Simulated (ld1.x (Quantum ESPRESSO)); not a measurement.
## An all-electron radial function and its pseudo partner (Pu (Z = 94))

Columns: radius, all-electron u(r) and pseudo u(r) of the 6d shell (level -13.09 eV) of plutonium in the configuration [Xe] 4f14 5d10 6s2 5f6 6p6 6d0 7s0 7p0; PBEsol, scalar-relativistic, TM scheme, ld1.x (Quantum ESPRESSO) 7.5.

| r (bohr) | all-electron | pseudo |
| --- | --- | --- |
| 0.202 | -0.1322 | -0.0023 |
| 0.405 | 0.0098 | -0.0176 |
| 0.607 | 0.2812 | -0.0556 |
| 0.810 | 0.2278 | -0.1210 |
| 1.012 | 0.0172 | -0.2103 |
| 1.215 | -0.2084 | -0.3158 |
| 1.418 | -0.3921 | -0.4239 |
| 1.620 | -0.5224 | -0.5211 |
| 1.822 | -0.6054 | -0.5971 |
| 2.025 | -0.6504 | -0.6466 |
| 2.228 | -0.6661 | -0.6685 |
| 2.430 | -0.6604 | -0.6664 |
| 2.632 | -0.6396 | -0.6463 |
| 2.835 | -0.6087 | -0.6139 |
| 3.037 | -0.5717 | -0.5750 |
| 3.240 | -0.5313 | -0.5328 |
| 3.442 | -0.4898 | -0.4903 |
| 3.645 | -0.4481 | -0.4482 |
| 3.847 | -0.4076 | -0.4076 |
| 4.050 | -0.3685 | -0.3685 |
| 4.252 | -0.3316 | -0.3316 |
| 4.455 | -0.2968 | -0.2968 |
| 4.658 | -0.2645 | -0.2645 |
| 4.860 | -0.2349 | -0.2349 |
| 5.062 | -0.2078 | -0.2078 |
| 5.265 | -0.1832 | -0.1832 |

Problem. How many radial nodes do the two functions have?

Solution. The all-electron 6d function has n − l − 1 = 3 (the table is too coarse to show those close to the nucleus); the pseudo-wave has 0, since the states of the same l below it are removed with the core.

Problem. At about which radius was the pseudo-wave matched?

Solution. 4.05 bohr. The columns agree to 0.0005 from 3.65 bohr on; several derivatives are matched, so the curves merge somewhat inside the radius.

Problem. Is the pseudo-wave norm-conserving?

Solution. Yes: the TM scheme keeps the norm inside the radius equal to the all-electron one, which fixes the energy derivative of the logarithmic derivative at the level.

Timing: the run behind this took 3.7 s of wall time on one thread (processor not recorded).
